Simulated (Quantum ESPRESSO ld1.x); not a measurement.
Values are calculated unless marked as measured or tabulated.
The thorium ion Th+, 89 electrons, occupied as [Rn] 7s2 7d1 (not the ground configuration). Code: ld1.x of Quantum ESPRESSO 7.5. Model: Dirac Kohn-Sham, PBE, spin-unpolarised, spherical densities, point nucleus; open shells fill j = l - 1/2 first.

Unscreened Slater integrals over Kohn-Sham orbitals (hartree). Large and small components are both included. Empty in this configuration: 7d5/2.

F0(7d3/2,7d3/2): 0.12724
F2(7d3/2,7d3/2): 0.069825
F0(7d3/2,7s1/2): 0.15445
G2(7d3/2,7s1/2): 0.016187
F0(7d3/2,6p3/2): 0.16549
F2(7d3/2,6p3/2): 0.030370
G1(7d3/2,6p3/2): 0.017258
G3(7d3/2,6p3/2): 0.012101
F0(7d3/2,6p1/2): 0.16691
G1(7d3/2,6p1/2): 0.016480
F0(7d3/2,7d5/2): 0.12574
F2(7d3/2,7d5/2): 0.068967
G2(7d3/2,7d5/2): 0.068847
G4(7d3/2,7d5/2): 0.047170
F0(7s1/2,7s1/2): 0.25398
F0(7s1/2,6p3/2): 0.30455
G1(7s1/2,6p3/2): 0.037310
F0(7s1/2,6p1/2): 0.30972
G1(7s1/2,6p1/2): 0.024630
F0(7s1/2,7d5/2): 0.15135
G2(7s1/2,7d5/2): 0.013647
F0(6p3/2,6p3/2): 0.47253
F2(6p3/2,6p3/2): 0.25940
F0(6p3/2,6p1/2): 0.49772
G2(6p3/2,6p1/2): 0.26003
F0(6p3/2,7d5/2): 0.16212
F2(6p3/2,7d5/2): 0.029339
G1(6p3/2,7d5/2): 0.017345
G3(6p3/2,7d5/2): 0.012042
F0(6p1/2,6p1/2): 0.52958
F0(6p1/2,7d5/2): 0.16348
G3(6p1/2,7d5/2): 0.010885
F0(7d5/2,7d5/2): 0.12432
F2(7d5/2,7d5/2): 0.068265
F4(7d5/2,7d5/2): 0.046796

Cost: the calculation behind this needed 0.99 s on one thread of Intel Xeon at 2.6 GHz. The host was shared with other jobs.
